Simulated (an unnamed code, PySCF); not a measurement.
Reaction 2 R1 → P1, each structure at its B3LYP-D3(BJ)/def2-TZVP stationary point, reached from a drawn start (curvature not checked).
R1: N2 (SMILES N#N), charge 0, multiplicity 1.
P1, N4 (SMILES N#N.N#N) (charge 0, multiplicity 1):
```xyz
4

N      0.0000     0.5454    -2.0558
N      0.0000    -0.5454    -2.0558
N      0.0000     0.0000     1.5104
N      0.0000     0.0000     2.6012
```

P less R. No zero-point or thermal terms. One arrangement of each flexible species, with no search for the lowest. No counterpoise correction.

Frozen-core correlation throughout.

The values were computed with the unnamed code with Gaussian orbitals; PySCF for the D3/D4 terms. All values are computed, each at the level named.

| level | reaction energy (kJ/mol) |
|---|---|
| HF/aug-cc-pVDZ | 0.4 |
| HF/aug-cc-pVTZ | 0.5 |
| BLYP/def2-TZVPPD | 1.1 |
| revPBE/def2-TZVPPD | 0.5 |
| B3LYP-D4/def2-TZVPPD | -1.0 |
| PBE0-D3(BJ)/def2-TZVPPD | -1.7 |
| CAM-B3LYP/def2-TZVPPD | [?] |
| B2PLYP-D3(BJ)/def2-TZVPPD | [?] |
| B2PLYP-D4/def2-TZVPPD | [?] |

Question: Some entries are withheld; supply them.

Answer: 
- CAM-B3LYP/def2-TZVPPD, reaction energy (kJ/mol): -0.2
- B2PLYP-D3(BJ)/def2-TZVPPD, reaction energy (kJ/mol): -1.4
- B2PLYP-D4/def2-TZVPPD, reaction energy (kJ/mol): -1.3
